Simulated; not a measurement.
The numbers below are computed, except where a source is named.
Species: Rg I. Configuration: [Rn] 5f14 6d10 7s1 (a chosen configuration; the ground configuration is not known). Level of theory: scalar-relativistic Kohn-Sham, PW91, spin-unpolarised, spherical densities, point nucleus (a radial shooting solver on a logarithmic mesh with Libxc functionals).

Radial electron density D(r) = 4 pi r^2 rho(r):

r (bohr)   D(r) (e/bohr)
0.0009797          66.19
0.001338           87.62
0.001829           112.4
0.002498           138.4
0.003413           161.0
0.004662           174.1
0.00637            172.5
0.008702           158.1
0.01189            145.7
0.01624            158.2
0.02219            200.2
0.03031            232.0
0.04141            210.6
0.05657            183.2
0.07729            217.0
0.1056             219.4
0.1442             160.2
0.1971             175.0
0.2692             147.2
0.3678             76.36
0.5025             74.24
0.6865             53.52
0.9378             28.95
1.281              16.92
1.75               8.586
2.391              3.573
3.267              1.085
4.463             0.2011
6.097            0.02073
8.329          0.0007557

D(r) has 5 maxima, at r = 0.00530, 0.0313, 0.0914, 0.215, 0.498 bohr, and minima at 0.0124, 0.0561, 0.156, 0.411 bohr, inside which lie 1.78, 10.54, 30.23, 62.74 electrons.

Timing: the calculation behind this took 0.25 s of wall time on one thread (processor not recorded).
